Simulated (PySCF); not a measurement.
Ligand exchange on a metal centre used in film growth or etching (Ti CH3-H). Isolated molecules, 0 K electronic values unless said otherwise.

The HOMO from two functionals at the same geometries (PBE-D3(BJ)/def2-SVP), both in PySCF: PBE-D3(BJ)/def2-TZVP and B3LYP-D3(BJ)/def2-TZVP. B3LYP has the VWN-RPA correlation part, as in Gaussian. 

```csv
species,PBE-D3(BJ)/def2-TZVP (eV),B3LYP-D3(BJ)/def2-TZVP (eV)
0 of 4 CH3 replaced by H ([Ti(CH3)4]),-6.14,-7.28
1 of 4 CH3 replaced by H ([Ti(CH3)3(H)]),-6.34,-7.48
3 of 4 CH3 replaced by H ([Ti(CH3)(H)3]),-6.96,-8.10
4 of 4 CH3 replaced by H ([Ti(H)4]),-7.43,-8.63
```

Over these rows, drawn at random from the members with no instability flagged (it was tested for open shells, ions and some series alone), PBE minus B3LYP-D3(BJ): mean +1.16 eV, from +1.14 eV to +1.21 eV.
